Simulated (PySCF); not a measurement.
Theory: delta-SCF UKS SCAN, pcX-2 on the ionised atom, pcseg-1 elsewhere, spin-free X2C (PySCF 2.14.0). Geometries: PBE0-D3(BJ)/def2-SVP; isolated species, one conformer each. Values against the vacuum level.

Task: Rank by computed C 1s binding energy, lowest first.
A. C3 in `[CH2:1]=[CH:2][CH2:3][NH+:4]([CH3:5])[CH3:6]`
B. C1 in `[CH3:1][n:2]1[cH:3][n:4][n:5][cH:6]1`
C. C3 in `[H]/[P:5]=[P:4]\[CH2:3][O:2][CH3:1]`
D. C2 in `[NH2:1][c:2]1[cH:3][n:4][nH:5][cH:6]1`
E. C1 in `[CH2:1]=[CH:2][P:3]([CH:4]=[CH2:5])[C:6]([CH3:7])([CH3:8])[CH3:9]`

Result: E (289.68 eV), D (291.25 eV), C (292.15 eV), B (293.02 eV), A (297.20 eV).

The highest is bonded to N, C and 2 H in a species of charge +1, the lowest to C (double bond) and 2 H; the range is 7.52 eV.

Task: Order these sites by rising N 1s binding energy.
A. Nitrogen in `[SiH3]NC1CC1`
B. Nitrogen in `C=CC[NH+](C)C`
C. N2 in `[CH3:1][n:2]1[cH:3][n:4][n:5][cH:6]1`
D. Nitrogen in `C([N+](C)(C)[BH3-])B(Cl)Cl`

Result: A (404.45 eV), C (407.14 eV), D (407.54 eV), B (413.52 eV).

From the lowest up, the atoms are bonded to: C, H and Si (404.45); 2 C (aromatic in the SMILES) and C (407.14); 3 C and B (407.54); 3 C and H in a species of charge +1 (413.52).

Time and hardware: 7 timed runs behind this (inputs of 11 to 24 atoms) needed 18 s to 5.5 min of wall time each (median 44 s), on one thread of various Arm Neoverse and Intel Xeon processors (where recorded). Some hosts were shared with other jobs.
